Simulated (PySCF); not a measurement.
Precursor series Zn N(CH3)2-H. Gas-phase values, no solvent. One relaxed conformer stands for each flexible species; it need not be the lowest.

The HOMO from two functionals at the same geometries (PBE-D3(BJ)/def2-SVP), both in PySCF: PBE-D3(BJ)/def2-TZVP and B3LYP-D3(BJ)/def2-TZVP. B3LYP has the VWN-RPA correlation part, as in Gaussian. 

```csv
species,B3LYP-D3(BJ)/def2-TZVP (eV)
0 of 2 N(CH3)2 replaced by H,-5.54
1 of 2 N(CH3)2 replaced by H ([Zn(N(CH3)2)(H)]),-5.54
2 of 2 N(CH3)2 replaced by H ([Zn(H)2]),-7.84
```

What does PBE-D3(BJ)/def2-TZVP give for each?


- 0 of 2 N(CH3)2 replaced by H: -4.51
- 1 of 2 N(CH3)2 replaced by H ([Zn(N(CH3)2)(H)]): -4.54
- 2 of 2 N(CH3)2 replaced by H ([Zn(H)2]): -6.85
Over these rows, drawn at random from the members with no instability flagged (it was tested for open shells, ions and some series alone), PBE minus B3LYP-D3(BJ): mean +1.01 eV, from +0.99 eV to +1.03 eV.
